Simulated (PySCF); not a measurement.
boron oxyfluoride (BFO), singlet, geometry from GFN2-xTB.

Input for PySCF:
```python
from pyscf import gto, scf, dft

mol = gto.M(
    atom='''
F    -0.00000000   -0.00000000   -1.18925373
B     0.00000000    0.00000000    0.09250195
O     0.00000000    0.00000000    1.28009672
''',
    basis='6-31g**',
    verbose=4,
)

mf = dft.RKS(mol)
mf.xc = 'bhandhlyp'
mf = mf.density_fit(auxbasis='def2-universal-jkfit')
mf.kernel()
```

**Question.** What does this run give for the dipole moment, nuclear repulsion energy, Mulliken (on the basis functions themselves) charges in atom order?

**Answer.** 
```
Quantity                                                                                  Value
------------------------------------------------------------------  ---------------------------
dipole moment                                                                            2.08 D
nuclear repulsion energy                                                             51.8314 Eh
Mulliken (on the basis functions themselves) charges in atom order  F1 -0.24, B2 0.62, O3 -0.38
```
